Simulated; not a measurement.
Reaction (formal exchange of groups at a C–C bond): `CC1=CCCCC1` + `CBBF` → `CBB(C)F` + `C1=CCCCC1`

Program: an electronic-structure code. Geometries: PBE0-D4/def2-TZVP. ΔE: electronic, gas phase. CBS: MP2 limit from def2 TZ/QZ plus the TZ coupled-cluster correction, frozen cores. DFT in def2-TZVPP. One conformer a species, not always the lowest.

Is it downhill or uphill in electronic energy at CCSD(T)/CBS, and by how much? (Estimate.)

The calculation gave: Downhill: ΔE = -40.3 kJ/mol.

What do these levels give: PBE0-D4, PBE0, MP2/def2-TZVPP, SCS-MP2/def2-QZVPP, MP2/CBS(def2), CCSD/CBS(def2)? (An estimate is asked.)

The calculation gave: PBE0-D4 -41.9, PBE0 -43.8, MP2/def2-TZVPP -37.1, SCS-MP2/def2-QZVPP -36.9, MP2/CBS(def2) -38.0, CCSD/CBS(def2) -41.1 kJ/mol.

Largest T1 diagnostic among the species: 0.012.

The D4 term adds +3.3 kJ/mol with B3LYP and +1.9 kJ/mol with PBE0; it sums over pairs of atoms, weighted by their polarisabilities, and B3LYP, whose exchange is more repulsive, gets the larger term.

B3LYP here is the variant with VWN-RPA as its local correlation; programs differ in this.

Wall times of runs on species here: PBE0-D4/def2-TZVP vibrational analysis (2 runs), 72 s to 3.4 min each. They ran on 2 threads of AMD EPYC 7R13 or Arm Neoverse V2, plus one NVIDIA H100 GPU for one of the runs. Shared hosts and GPUs; development build.
